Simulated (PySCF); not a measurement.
C6H9N.
InChI=1S/C6H9N/c7-5-6-3-1-2-4-6/h6H,1-4H2

Computed, not measured: TDDFT wB97X-D/def2-SVPD, vertical, gas phase, core orbitals frozen in the response in PySCF 2.14.0, density-fitted response routines. Isolated species at its GFN2-xTB geometry (one conformer only).

Each state is given a Gaussian of 0.3 eV full width at half maximum, with ε(max) = 2.175×10⁸ f / Δν̃ (Δν̃ the width in cm⁻¹). The cross-section is σ = 3.8235×10⁻²¹ ε cm², given in Mb (10⁻¹⁸ cm²). The width is an assumption, not a result. The curve ends short of the highest state used, and states not computed would add to its high-energy end.

```json
{"λ (nm)": "138.4", "σ (Mb)": "10.96"}
{"λ (nm)": "139.7", "σ (Mb)": "6.40"}
{"λ (nm)": "141.0", "σ (Mb)": "2.52"}
{"λ (nm)": "142.2", "σ (Mb)": "0.77"}
{"λ (nm)": "143.5", "σ (Mb)": "0.16"}
{"λ (nm)": "144.8", "σ (Mb)": "0.09"}
{"λ (nm)": "146.1", "σ (Mb)": "0.32"}
{"λ (nm)": "147.3", "σ (Mb)": "0.88"}
{"λ (nm)": "148.6", "σ (Mb)": "1.90"}
{"λ (nm)": "149.9", "σ (Mb)": "2.95"}
{"λ (nm)": "151.2", "σ (Mb)": "3.34"}
{"λ (nm)": "152.5", "σ (Mb)": "2.81"}
{"λ (nm)": "153.7", "σ (Mb)": "1.89"}
{"λ (nm)": "155.0", "σ (Mb)": "1.03"}
{"λ (nm)": "156.3", "σ (Mb)": "0.57"}
{"λ (nm)": "157.6", "σ (Mb)": "0.39"}
{"λ (nm)": "158.8", "σ (Mb)": "0.32"}
{"λ (nm)": "160.1", "σ (Mb)": "0.23"}
{"λ (nm)": "161.4", "σ (Mb)": "0.14"}
{"λ (nm)": "162.7", "σ (Mb)": "0.07"}
{"λ (nm)": "163.9", "σ (Mb)": "0.03"}
{"λ (nm)": "165.2", "σ (Mb)": "0.01"}
{"λ (nm)": "166.5", "σ (Mb)": "0.00"}
{"λ (nm)": "167.8", "σ (Mb)": "0.00"}
```

(1) Locate the maxima and give the states behind the curve.

Answers

(1) 151 nm (8.21 eV), ε about 870, made up of S2 (46%) and S3 (54%) (ε in L mol⁻¹ cm⁻¹; maxima over ε = 5, shares over 10%). At its high-energy end, 8.96 eV, the curve is still rising (ε about 2900, from S4 and S5). The states used: S1 7.84 eV (f 0.0009); S2 8.19 eV (f 0.0045); S3 8.22 eV (f 0.0053); S4 9.00 eV (f 0.018); S5 9.04 eV (f 0.018); S6 9.28 eV (f 0.0010); S7 9.34 eV (f 0.016); S8 9.56 eV (f 0.0040).

Hardware: one thread of an Arm Neoverse V1, on a shared host. Cost: 57 s.
